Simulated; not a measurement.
The gradient vanishes at this geometry of OH4 (point group Td).

```xyz
5

O      0.0000     0.0000     0.0000
H      0.0000     0.0000     1.1007
H      1.0377     0.0000    -0.3669
H     -0.5189     0.8987    -0.3669
H     -0.5189    -0.8987    -0.3669
```
Charge 0, spin multiplicity 1.

Task: A frequency calculation with Hartree-Fock/def2-TZVP, restricted as run follows. What does it show?

Result: Saddle of order 3, 1132i, 1131i, 1131i cm⁻¹. Harmonic wavenumbers (cm⁻¹): 1132i, 1131i, 1131i, 1030, 1030, 1044 (the lowest ones). The three imaginary modes form one triply degenerate set, split only by numerical noise; the component followed, an arbitrary choice within the set, moves mainly H4, H5. Stepping along it and relaxing lowers the energy by 187.6 kcal/mol: it ends as a complex of H2O + H2 (closest contact O1···H4 2.9 Å), SMILES O.[H][H], and the point group is then Cs (very flat minimum (lowest mode 18 cm⁻¹; its symmetry is not resolved)). At the end point: Distances between the pieces and their soft modes are only loosely converged.
